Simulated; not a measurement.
CH$_{8}$N$_{2}$Si$_{2}$ (`[SiH3]/N=C\N[SiH3]`). Total charge 0; spin multiplicity 1.

```xyz
13

Si   -0.347    2.031   -0.273
N     0.947    1.080    0.273
C     1.424   -0.054    0.530
N     0.823   -1.276    0.396
Si   -0.800   -1.581   -0.183
H    -0.711    2.977    0.814
H     0.117    2.801   -1.457
H    -1.601    1.321   -0.675
H     2.450   -0.137    0.915
H     1.402   -2.057    0.666
H    -0.967   -1.100   -1.574
H    -1.808   -0.946    0.697
H    -0.930   -3.058   -0.131
```

Task: List the harmonic frequencies (cm⁻¹, unscaled) at PBE0-D4/def2-TZVP. (Estimate.)

Result: the program gave: 46, 98, 122, 135, 245, 330, 525, 577, 692, 701, 701, 713, 728, 867, 926, 935, 940, 951, 958, 987, 999, 1185, 1418, 1450, 1809, 2163, 2218, 2221, 2238, 2250, 2252, 3022, 3622.

Task: Is this a minimum?

Result: Yes, all 33 modes are real.

Task: Give the ideal-gas thermochemistry at 298.15 K and 1 bar (rigid rotor, harmonic oscillator; point group Cs, symmetry number 1).

Result: Zero-point energy 233.4 kJ/mol; H(298) − E = 256.9 kJ/mol; entropy 370.2 J/(mol·K), of which translation 166.8, rotation 115.2, vibration 88.1; G(298) − E = 146.5 kJ/mol. Modes under 100 cm⁻¹ are hindered rotations or soft bends, so the harmonic entropy is rough.

Wall-clock times of runs on this molecule (13 atoms): PBE0-D4/def2-TZVP relaxation, 18 s; PBE0-D4/def2-TZVP vibrational analysis, 1.9 min. They ran on 4 threads of Intel Xeon 6975P-C. The hosts were shared, and the program was a development build.
